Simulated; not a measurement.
Neutral livermorium, configuration [Rn] 5f14 6d10 7s2 7p4 (a chosen configuration; the ground configuration is not known).

Method: Dirac Kohn-Sham, exchange-only LDA, spin-unpolarised, spherical densities, finite nucleus; open shells fill j = l - 1/2 first; Fermi nuclear charge, rms radius 6.12 fm (estimated from 0.836 A^(1/3) + 0.57 fm); computed with a radial shooting solver on a logarithmic mesh with Libxc functionals.

Energy parts (hartree):
part                    energy
total              -52201.0498
kinetic             77823.1608
electron-nucleus  -147647.1264
Hartree             18341.2153
exchange             -718.2995

Orbitals (lengths in bohr, moments of r in powers of bohr; r(90%) holds 90 % of the orbital's charge):
\begin{tabular}{lrrrr}
orbital & occ. & eigenvalue (hartree) & r(90%) & <r^2> \\ \hline
1s1/2 & 2 & -7747.677 & 0.0176 & 0.0001240 \\
2s1/2 & 2 & -1602.841 & 0.0611 & 0.001746 \\
2p1/2 & 2 & -1569.192 & 0.0509 & 0.001096 \\
2p3/2 & 4 & -1080.320 & 0.0699 & 0.002243 \\
3s1/2 & 2 & -433.2367 & 0.150 & 0.01166 \\
3p1/2 & 2 & -415.2571 & 0.142 & 0.01006 \\
3p3/2 & 4 & -296.3151 & 0.176 & 0.01604 \\
3d3/2 & 4 & -266.5967 & 0.155 & 0.01168 \\
3d5/2 & 6 & -247.2544 & 0.164 & 0.01317 \\
4s1/2 & 2 & -126.1089 & 0.309 & 0.05242 \\
4p1/2 & 2 & -116.9580 & 0.305 & 0.05038 \\
4p3/2 & 4 & -82.65629 & 0.368 & 0.07421 \\
4d3/2 & 4 & -68.08712 & 0.364 & 0.06993 \\
4d5/2 & 6 & -62.78115 & 0.380 & 0.07654 \\
4f5/2 & 6 & -43.70322 & 0.360 & 0.06467 \\
4f7/2 & 8 & -42.12320 & 0.367 & 0.06753 \\
5s1/2 & 2 & -34.04640 & 0.594 & 0.1999 \\
5p1/2 & 2 & -29.81813 & 0.605 & 0.2051 \\
5p3/2 & 4 & -19.69378 & 0.728 & 0.2975 \\
5d3/2 & 4 & -13.45502 & 0.776 & 0.3300 \\
5d5/2 & 6 & -12.06262 & 0.812 & 0.3613 \\
6s1/2 & 2 & -6.83743 & 1.18 & 0.7943 \\
6p1/2 & 2 & -5.21896 & 1.26 & 0.8853 \\
5f5/2 & 6 & -4.61242 & 0.948 & 0.4661 \\
5f7/2 & 8 & -4.29864 & 0.971 & 0.4883 \\
6p3/2 & 4 & -2.90718 & 1.57 & 1.374 \\
6d3/2 & 4 & -0.98656 & 2.00 & 2.123 \\
6d5/2 & 6 & -0.78207 & 2.16 & 2.444 \\
7s1/2 & 2 & -0.70180 & 2.87 & 4.448 \\
7p1/2 & 2 & -0.32502 & 3.54 & 6.515 \\
7p3/2 & 2 & -0.10591 & 5.43 & 14.64 \\
\end{tabular}

The highest occupied level is 7p3/2 at -2.882 eV. Summed over all electrons, <r^2> = 97.83 bohr^2, which gives a Langevin (diamagnetic) susceptibility term of -77.5 x 10^-6 cm^3/mol. The electron density at the nucleus is 5.027e+07 e/bohr^3. The density falls to 0.001 e/bohr^3 at r = 4.89 bohr.

Timing: the run behind this took 0.3 s of wall time on one thread (processor not recorded).
